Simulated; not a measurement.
Excited configurations of Fr67+: one electron is placed in a higher orbital outside [Ar] 3d1. The ground configuration is [Ar] 3d2. Method: scalar-relativistic Kohn-Sham, r2SCAN, spin-polarised, spherical densities, finite nucleus; open shells are filled with parallel spins first (spin-orbit coupling, left out, can overturn this in heavy ions); meta-GGA in the generalised Kohn-Sham scheme; Fermi nuclear charge, rms radius 5.6951 fm; computed with a radial shooting solver on a logarithmic mesh with Libxc functionals. Excitation = E - E(ground); binding = E(ion) - E, where the ion is the core of charge +68; n* = 68/sqrt(2 binding) in atomic units. These energies are relativistic, and a one-electron ion of charge +68 with no core already has n* below n in this formula (scalar-relativistic equation, point nucleus: 5s 4.887, 5p 4.936, 5d 4.969, 6d 5.966, 7p 6.931, 7f 6.978). The quantum defect is therefore taken as that value minus n*, so that it holds no relativistic shift of the bare ion.

| outer orbital | excitation (eV) | binding (eV) | n* | quantum defect | eigenvalue (eV) |
|---|---|---|---|---|---|
| 5s | 4806.8 | 2957.9 | 4.612 | 0.275 | -2941.0 |
| 5p | 4969.6 | 2795.1 | 4.744 | 0.192 | -2778.8 |
| 5d | 5100.1 | 2664.6 | 4.859 | 0.110 | -2646.2 |
| 6d | 5930.4 | 1834.3 | 5.856 | 0.109 | -1822.6 |
| 7p | 6379.8 | 1384.9 | 6.740 | 0.191 | -1377.2 |
| 7f | 6454.4 | 1310.3 | 6.929 | 0.049 | -1301.6 |

The Delta-SCF ionisation energy is 7764.7 eV (NIST Atomic Spectra Database: 7850 eV, theoretical). Self-interaction in the functional shifts the binding energies and quantum defects, so they are the method's values and not measured ones. Open shells are spherical and high-spin; term and fine-structure splittings are not resolved. Spin-orbit splitting is averaged out at the scalar-relativistic level.

Timing: 8 timed runs behind this needed 0.12 to 0.15 s of wall time each (median 0.14 s), on one thread (processor not recorded).
